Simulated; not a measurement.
Species: Cf3+. Configuration: [Rn] 5f9 (the NIST ground configuration). All-electron calculation, Dirac Kohn-Sham, PBE, spin-unpolarised, spherical densities, finite nucleus; open shells are shared between the two j in proportion to 2j + 1; Fermi nuclear charge, rms radius 5.84 fm (estimated from 0.836 A^(1/3) + 0.57 fm). Program: a radial shooting solver on a logarithmic mesh with Libxc functionals.

Unscreened Slater integrals over Kohn-Sham orbitals (eV). Large and small components are both included.

integral          value
F0(5f7/2,5f7/2)  21.706
F2(5f7/2,5f7/2)  10.729
F4(5f7/2,5f7/2)  6.9873
F6(5f7/2,5f7/2)  5.1236
F0(5f7/2,5f5/2)  22.002
F2(5f7/2,5f5/2)  10.883
F4(5f7/2,5f5/2)  7.0922
G2(5f7/2,5f5/2)  10.867
G4(5f7/2,5f5/2)  7.0834
G6(5f7/2,5f5/2)  5.1963
F0(5f7/2,6p3/2)  16.763
F2(5f7/2,6p3/2)  7.2299
G2(5f7/2,6p3/2)  4.5591
G4(5f7/2,6p3/2)  3.3904
F0(5f7/2,6p1/2)  18.707
G4(5f7/2,6p1/2)  4.6684
F0(5f5/2,5f5/2)  22.311
F2(5f5/2,5f5/2)  11.052
F4(5f5/2,5f5/2)  7.2093
F0(5f5/2,6p3/2)  16.883
F2(5f5/2,6p3/2)  7.1571
G2(5f5/2,6p3/2)  4.3580
G4(5f5/2,6p3/2)  3.2646
F0(5f5/2,6p1/2)  18.877
G2(5f5/2,6p1/2)  6.2689
F0(6p3/2,6p3/2)  14.704
F2(6p3/2,6p3/2)  8.0646
F0(6p3/2,6p1/2)  15.738
G2(6p3/2,6p1/2)  7.9613
F0(6p1/2,6p1/2)  17.146

Run time: the calculation behind this took 0.23 s (wall time) on one thread (processor not recorded).
